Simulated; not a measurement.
Ionisation ladder of plutonium, from Pu XLV to Pu LXVI. Each ion is in the ground configuration listed by NIST, and IE = E(next ion) - E(this ion). Method: scalar-relativistic Kohn-Sham, PBE, spin-unpolarised, spherical densities, point nucleus; computed with a radial shooting solver on a logarithmic mesh with Libxc functionals.

| species | configuration | E (hartree) | IE, Delta-SCF (eV) | -e(HOMO) (eV) | HOMO | <r> HOMO (bohr) | IE, NIST (eV) | kind | error (eV) |
|---|---|---|---|---|---|---|---|---|---|
| Pu XLV | [Kr] 4d10 4f4 | -28371.5382 | 2157.1 | 2119.6 | 4f | 0.295 | 2150 | theory | +7.1 |
| Pu XLVI | [Kr] 4d10 4f3 | -28292.2645 | 2234.4 | 2196.4 | 4f | 0.292 | 2230 | theory | +4.4 |
| Pu XLVII | [Kr] 4d10 4f2 | -28210.1513 | 2312.7 | 2274.2 | 4f | 0.290 | 2310 | theory | +2.7 |
| Pu XLVIII | [Kr] 4d10 4f1 | -28125.1620 | 2391.9 | 2353.0 | 4f | 0.287 | 2390 | theory | +1.9 |
| Pu XLIX | [Kr] 4d10 | -28037.2604 | 2802.3 | 2767.5 | 4d | 0.308 | 2774 | theory | +28.3 |
| Pu L | [Kr] 4d9 | -27934.2760 | 2876.8 | 2841.7 | 4d | 0.307 | 2844 | theory | +32.8 |
| Pu LI | [Kr] 4d8 | -27828.5568 | 2951.8 | 2916.4 | 4d | 0.305 | 2918 | theory | +33.8 |
| Pu LII | [Kr] 4d7 | -27720.0818 | 3027.3 | 2991.7 | 4d | 0.303 | 2997 | theory | +30.3 |
| Pu LIII | [Kr] 4d6 | -27608.8298 | 3103.4 | 3067.5 | 4d | 0.302 | 3072 | theory | +31.4 |
| Pu LIV | [Kr] 4d5 | -27494.7804 | 3180.1 | 3143.9 | 4d | 0.300 | 3146 | theory | +34.1 |
| Pu LV | [Kr] 4d4 | -27377.9132 | 3257.3 | 3220.9 | 4d | 0.298 | 3290 | theory | -32.7 |
| Pu LVI | [Kr] 4d3 | -27258.2084 | 3335.1 | 3298.4 | 4d | 0.297 | 3366 | theory | -30.9 |
| Pu LVII | [Kr] 4d2 | -27135.6466 | 3413.3 | 3376.4 | 4d | 0.295 | 3449 | theory | -35.7 |
| Pu LVIII | [Kr] 4d1 | -27010.2090 | 3492.1 | 3454.9 | 4d | 0.294 | 3527 | theory | -34.9 |
| Pu LIX | [Kr] | -26881.8776 | 3932.2 | 3896.2 | 4p | 0.295 | 3836 | theory | +96.2 |
| Pu LX | [Ar] 3d10 4s2 4p5 | -26737.3730 | 4010.6 | 3974.5 | 4p | 0.294 | 3911 | theory | +99.6 |
| Pu LXI | [Ar] 3d10 4s2 4p4 | -26589.9854 | 4089.3 | 4053.0 | 4p | 0.293 | 3993 | theory | +96.3 |
| Pu LXII | [Ar] 3d10 4s2 4p3 | -26439.7072 | 4168.1 | 4131.7 | 4p | 0.292 | 4068 | theory | +100.1 |
| Pu LXIII | [Ar] 3d10 4s2 4p2 | -26286.5332 | 4247.0 | 4210.5 | 4p | 0.291 | 4496 | theory | -249.0 |
| Pu LXIV | [Ar] 3d10 4s2 4p1 | -26130.4601 | 4325.9 | 4289.3 | 4p | 0.289 | 4585 | theory | -259.1 |
| Pu LXV | [Ar] 3d10 4s2 | -25971.4856 | 4837.5 | 4798.7 | 4s | 0.276 | 4807 | theory | +30.5 |
| Pu LXVI | [Ar] 3d10 4s1 | -25793.7112 | 4921.0 | 4881.7 | 4s | 0.275 | 4890 | theory | +31.0 |

Reference values: NIST Atomic Spectra Database (exp. = measured, semi-emp. = semi-empirical, theory = theoretical value adopted there). The ionisation energy per charge of the ion left behind rises most, in proportion, at Pu XLIX ([Kr] 4d10), from 49.832 to 57.191 eV. Spin polarisation and multiplet splitting are left out, so open shells lie too high by an amount that depends on their filling. Spin-orbit splitting is averaged out at the scalar-relativistic level.

Beside tabulated values, note that spin-unpolarised runs miss the spin-polarisation part of the exchange energy of open shells, and scalar-relativistic runs lack spin-orbit coupling.

Run times: 23 timed runs behind this took 0.12 to 0.17 s of wall time each (median 0.14 s), on one thread (processor not recorded).
